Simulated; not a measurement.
Pa III, 89 electrons, occupied as [Rn] 5f2 6d1.

Calculated with a radial shooting solver on a logarithmic mesh with Libxc functionals: Dirac Kohn-Sham, PBEsol, spin-unpolarised, spherical densities, point nucleus; open shells fill j = l - 1/2 first.

Energy parts (eV):
total: -742724.20
kinetic: 906053.08
electron-nucleus: -1912751.78
Hartree: 276546.70
exchange-correlation: -12572.20

Orbitals (lengths in bohr, moments of r in powers of bohr; <r^-3> diverges for s and p1/2):
orbital	occ.	eigenvalue (eV)	<r^-3>
1s1/2	2	-112770.0	-
2s1/2	2	-20982.67	-
2p1/2	2	-20222.58	-
2p3/2	4	-16596.85	33940
3s1/2	2	-5284.686	-
3p1/2	2	-4940.251	-
3p3/2	4	-4107.332	8376
3d3/2	4	-3561.238	1489
3d5/2	6	-3391.322	1153
4s1/2	2	-1344.943	-
4p1/2	2	-1190.545	-
4p3/2	4	-974.5415	2194
4d3/2	4	-728.4203	364.8
4d5/2	6	-688.5970	275.0
4f5/2	6	-365.3489	67.24
4f7/2	8	-355.0834	63.02
5s1/2	2	-305.6429	-
5p1/2	2	-246.3374	-
5p3/2	4	-195.9783	509.4
5d3/2	4	-109.4667	69.15
5d5/2	6	-102.0530	51.40
6s1/2	2	-58.0792	-
6p1/2	2	-41.1493	-
6p3/2	4	-32.9191	80.38
5f5/2	2	-15.1198	5.011
7s1/2	0	-14.4466	-
5f7/2	0	-14.4019	4.551
6d3/2	1	-14.2307	6.121
6d5/2	0	-13.5853	4.459
7p1/2	0	-10.7082	-
7p3/2	0	-9.4709	12.57

The highest occupied level is 6d3/2 at -14.231 eV. The configuration is held as typed, so some empty levels lie below it. The density falls to 0.001 e/bohr^3 at r = 4.08 bohr. Summed over all electrons, <r^2> = 62.07 bohr^2, which gives a Langevin (diamagnetic) susceptibility term of -49.2 x 10^-6 cm^3/mol.

The calculation behind this took 0.24 s of wall time on one thread (processor not recorded).
